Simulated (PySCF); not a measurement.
**Removal energies of Mt⁷³⁺ from EOM-IP-GCCSD**

Reference: closed-shell Mt⁷³⁺, [Kr]; one electron is removed. Calculated with PySCF 2.14, two-component X2C-1e with screened spin-orbit coupling, an uncontracted even-tempered set (17 s from 6.7 bohr⁻², ratio 2.6; 16 p from 8.7 bohr⁻², ratio 2.6; 11 d from 8.7 bohr⁻², ratio 2.6; 5 f from 9 bohr⁻², ratio 2.8); frozen [Ar] 3d10; the 110 highest virtual spinors dropped; of the others 74 kept and the rest restored at second order. No Breit or QED terms. Binding energies in eV.

| level | Koopmans |
| --- | --- |
| 4p1/2 | 6641.7 |
| 4p3/2 | 5843.4 |

Q: How does correlation move these levels?

A: 4p1/2: second order 6640.5, EOM-CCSD 6640.0; 4p3/2: second order 5844.8, EOM-CCSD 5845.0.

For comparison, the ionisation energy of Mt⁷³⁺ is 5840 ± 90 eV (theoretical estimate listed by NIST; NIST Atomic Spectra Database, ionization energies).

The PySCF run behind this took 2.2 s of wall time on one thread of Arm Neoverse V2. The host was shared, so the time is rough. Work shared with other runs, such as the integrals, isn't counted.
